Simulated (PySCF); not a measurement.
Species: C₄H₂AlF.
Cartesian coordinates in Å at the PBE0-D3(BJ)/def2-SVP level; atoms count from 1:
```
atom  x, y, z in Å
C1     2.2615    1.5503    0.9279
C2     1.4712    0.7799    0.4074
Al3    0.2398   -0.4161   -0.3874
F4     0.6868   -1.1845   -1.7891
C5    -1.4677   -0.7793    0.3448
C6    -2.5641   -1.0007    0.8331
H7     2.9616    2.2284    1.3849
H8    -3.5326   -1.1982    1.2610
```

Method used: PBE0-D3(BJ)/def2-SVP geometry optimisation, gas phase (PySCF 2.14.0).

Which atoms are bound to Al3, and at what distances?

3 atoms: F4 1.660 Å, C2 1.892 Å, C5 1.893 Å. The nearest atom not counted as bound is C1, at 3.11 Å (others tie with it).

List the angles at Al3.

```json
{"angle": "C2–Al3–C5", "degrees": "123.1", "distance of the outer atoms (Å)": "3.33"}
{"angle": "F4–Al3–C5", "degrees": "118.7", "distance of the outer atoms (Å)": "3.06"}
{"angle": "C2–Al3–F4", "degrees": "118.2", "distance of the outer atoms (Å)": "3.05"}
```

What is the shape at Al3?

Planar: angles 123.1°, 118.7° and 118.2°, sum 360.0°, 0.00 Å off the plane of its three neighbours.

What are the other bond lengths?

C1≡C2, C5≡C6 1.220 Å; C1–H7, C6–H8 1.077 Å.

Give some angles away from the centre.

C1–C2–Al3 179.6°.

What are the rotational constants (commonest isotopes, rigid rotor)?

A = 4065, B = 1855, C = 1274 MHz: an asymmetric top.

Point group: C2v (every atom within 0.08 Å of its image). Charge 0, singlet. No frequency check.

Timing: the PBE0-D3(BJ)/def2-SVP geometry optimisation behind this (8 atoms in its input) took 25 s of wall time on one thread of Arm Neoverse V1, with a peak memory of 0.4 GiB. The host was shared, so the time is rough.
